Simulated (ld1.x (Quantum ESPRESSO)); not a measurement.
**Wu–Cohen ultrasoft dataset for La (Z = 57), scalar-relativistic all-electron reference.**

ld1.x (Quantum ESPRESSO) 7.5 was run on this input:

```
&input
   title='La', zed=57., rel=1, dft='WC', iswitch=3,
   config='[Xe] 4f0 5d1 6s1 6p1',
   nld=4, rlderiv=2.85, eminld=-5.0, emaxld=5.0, deld=0.02
 /
 &inputp
   pseudotype=3, tm=.true., lloc=-1, rcloc=1.80,
   nlcc=.false.,
   which_augfun='PSQ', rmatch_augfun_nc=.true.,
   file_pseudopw='La.UPF', file_wfcaegen='ae.wfc', file_wfcncgen='nc.wfc', file_beta='beta', file_chi='chi', file_wfcusgen='us.wfc'
 /
8
5S  1  0   2.00   0.00  1.95  2.15  0.0
6S  2  0   1.00   0.00  1.95  2.15  0.0
5P  2  1   6.00   0.00  2.35  2.45  0.0
6P  3  1   1.00   0.00  2.35  2.45  0.0
5D  3  2   1.00   0.00  2.40  2.60  0.0
5D  3  2   0.00   0.45  2.40  2.60  0.0
4F  4  3   0.00   0.00  0.65  0.85  0.0
4F  4  3   0.00   1.35  0.65  0.85  0.0
 &test
   configts(1)='4f0 5s2 5p6 5d1 6s1 6p1'
 /
```

Command:

```bash
ld1.x < La.in > La.out
```

Resulting log (shortened: banner, matrices, multipoles, cross overlaps and the repeated all-electron block are left out):

```
[... start of the log left out ...]
     s(4P/4P) =  1.000000  <r> =   0.6932  <r2> =    0.5462  r(max) =   0.6341
     s(3D/3D) =  1.000000  <r> =   0.2600  <r2> =    0.0797  r(max) =   0.2111
     s(5S/5S) =  1.000000  <r> =   1.5548  <r2> =    2.7146  r(max) =   1.4112
     s(5P/5P) =  1.000000  <r> =   1.7994  <r2> =    3.6662  r(max) =   1.5792
     s(4D/4D) =  1.000000  <r> =   0.7677  <r2> =    0.6836  r(max) =   0.6750
     s(4F/4F) =  1.000000  <r> =   1.1724  <r2> =    1.8362  r(max) =   0.7460
     s(5D/5D) =  1.000000  <r> =   2.9107  <r2> =   10.1420  r(max) =   2.1857
     s(6S/6S) =  1.000000  <r> =   4.3365  <r2> =   21.2121  r(max) =   3.7884
     s(6P/6P) =  1.000000  <r> =   5.7021  <r2> =   36.9537  r(max) =   4.9256

     ------------------------ End of All-electron run ------------------------

     --------------------- Generating US pseudopotential ---------------------

      Generating local potential from pseudized AE potential:
      Matching radius rcloc =   1.8000

      Local pseudo, rcloc= 1.790 Estimated cut-off energy=     7.72 Ry
      Wfc-us  5S rcutus= 2.132  Estimated cut-off energy=    11.65 Ry
      Wfc-us  6S rcutus= 2.132  Estimated cut-off energy=    21.88 Ry
      Wfc-us  5P rcutus= 2.477  Estimated cut-off energy=    13.63 Ry
      Wfc-us  6P rcutus= 2.477  Estimated cut-off energy=    23.66 Ry
      Wfc-us  5D rcutus= 2.604  Estimated cut-off energy=    16.69 Ry
      Wfc-us  5D rcutus= 2.604  Estimated cut-off energy=    19.07 Ry
      Wfc-us  4F rcutus= 0.845  Estimated cut-off energy=   214.38 Ry
      Wfc-us  4F rcutus= 0.845  Estimated cut-off energy=   219.38 Ry

     Q pseudized with Bessel functions
     Expected ecutrho=    1406.1701 due to l1=  3   l2=  3

 %%%%%%%%%%%%%%%%%%%%%%%%%%%%%%%%%%%%%%%%%%%%%%%%%%%%%%%%%%%%%%%%%%%%%%%%%%%%%%
     Error in routine chargeps (1):
     negative rho
 %%%%%%%%%%%%%%%%%%%%%%%%%%%%%%%%%%%%%%%%%%%%%%%%%%%%%%%%%%%%%%%%%%%%%%%%%%%%%%

     stopping ...
```

The run stopped because the spherical valence density built from the smooth waves and the augmentation charge turned negative at some radius.

The run took about 0.2 s on one core of a shared server CPU.
